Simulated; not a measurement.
Isoelectronic series with 15 electrons, all held in the configuration [Ne] 3s2 3p3, which need not be the ground one along the series. All-electron calculation, Dirac Kohn-Sham, BLYP, spin-unpolarised, spherical densities, point nucleus; open shells fill j = l - 1/2 first. Program: a radial shooting solver on a logarithmic mesh with Libxc functionals. Total energies (hartree) and orbital eigenvalues (eV) (* marks an orbital that is empty in some or all of the ions):

ion,E (hartree),3d3/2*,3p3/2,3p1/2,3s1/2
Rn71+,-17339.8496,-8370.234,-8649.194,-9405.621,-9628.058
Pa76+,-19787.9138,-9580.240,-9880.383,-10883.57,-11130.69
Cm81+,-22478.4309,-10878.45,-11200.27,-12518.96,-12793.82
Md86+,-25444.4061,-12266.57,-12610.59,-14332.66,-14639.17
Sg91+,-28730.5437,-13746.39,-14113.10,-16352.57,-16695.87
Rg96+,-32400.0522,-15319.73,-15709.55,-18617.55,-19004.67
Lv101+,-36547.6906,-16988.28,-17401.52,-21184.76,-21625.76

Run times: 7 timed runs behind this needed 0.11 s of wall time each, on one thread (processor not recorded).
